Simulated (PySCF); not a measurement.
Unrelated species, one level of theory. Computed with TDDFT CAM-B3LYP/def2-SVPD, vertical, gas phase, core orbitals frozen in the response (PySCF 2.14.0, density-fitted response routines). Geometries: PBE0-D3(BJ)/def2-SVP; one conformer of each isolated species. Triplets are in the Tamm–Dancoff approximation. 'Strongest' means the level of largest summed f among the lowest 10 singlets; it needn't be the same kind of state in each. Relativistic effects are left out although some hold elements past zinc.

Question: Rank by computed LUMO energy, highest first.
A. `C[Se]CCS[SiH3]`
B. `COB(OC)C(C)C`
C. `[CH3][AlH2-][AsH3+]`
D. `[O]=[Cr](=[O])([Cl])[Cl]`
E. `O=C1c2ccccc2C(=O)O1`
F. `N[SiH2]B(F)F`

Answer: B (0.99 eV), A (0.67 eV), C (0.40 eV), F (0.18 eV), E (-1.76 eV), D (-4.28 eV).

```tsv
SMILES	LUMO (eV)	f (S1)	HOMO (eV)	α (au)	f (strongest)	S1 mainly
COB(OC)C(C)C	0.99	0.001	-9.44	83.6	0.07	H→L (54%)
C[Se]CCS[SiH3]	0.67	0.000	-7.35	112.7	0.06	H→L (46%)
[CH3][AlH2-][AsH3+]	0.40	0.002	-8.91	79.7	0.14	H-1→L (48%)
N[SiH2]B(F)F	0.18	0.014	-9.03	50.2	0.14	H→L (92%)
O=C1OC(=O)c2ccccc21	-1.76	0.000	-9.79	97.0	0.64	H-2→L (88%)
[O]=[Cr](=[O])([Cl])[Cl]	-4.28	0.000	-11.14	68.4	0.03	H-1→L (98%)
```

H and L stand for HOMO and LUMO.

Run times: 6 timed runs behind this (TDDFT CAM-B3LYP/def2-SVPD; inputs of 5 to 21 atoms) needed 40 s to 24 min of wall time each (median 77 s), on 1 to 2 threads of various Arm Neoverse and Intel Xeon processors (where recorded). Some hosts were shared with other jobs, which can slow a run.
